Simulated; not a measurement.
Initial-state core-level shifts of neutral roentgenium when its valence configuration changes from [Rn] 5f14 6d10 7s1. Calculated with a radial shooting solver on a logarithmic mesh with Libxc functionals: Dirac Kohn-Sham, LDA (Slater exchange, Perdew-Wang correlation), spin-unpolarised, spherical densities, point nucleus; open shells fill j = l - 1/2 first. Shifts are changes of the shell-averaged eigenvalues in eV (positive: less bound).

| valence | 2p | 3p | 4d | 6p |
|---|---|---|---|---|
| 5f13 6d10 7s2 | -9.881 | -10.746 | -10.377 | -4.110 |
| 5f13 6d10 7s1 7p1 | -11.206 | -12.080 | -11.718 | -5.431 |
| 5f14 6d9.5 7s1 7p0.5 | -1.347 | -1.352 | -1.351 | -1.280 |
| 5f14 6d9.5 7s1.5 | -0.684 | -0.684 | -0.680 | -0.617 |
| 5f14 6d10 7p1 | -1.285 | -1.293 | -1.300 | -1.288 |
| 5f12 6d10 7s1 7p2 | -22.901 | -24.693 | -23.911 | -11.011 |
| 5f14 6d9 7s1 7p1 | -2.707 | -2.717 | -2.715 | -2.560 |
| 5f14 6d9 7s2 | -1.404 | -1.406 | -1.397 | -1.264 |
| 5f14 6d8.5 7s2 7p0.5 | -2.831 | -2.835 | -2.825 | -2.602 |

Time and hardware: 10 timed runs behind this took 0.3 to 0.35 s of wall time each (median 0.33 s), on one thread (processor not recorded).
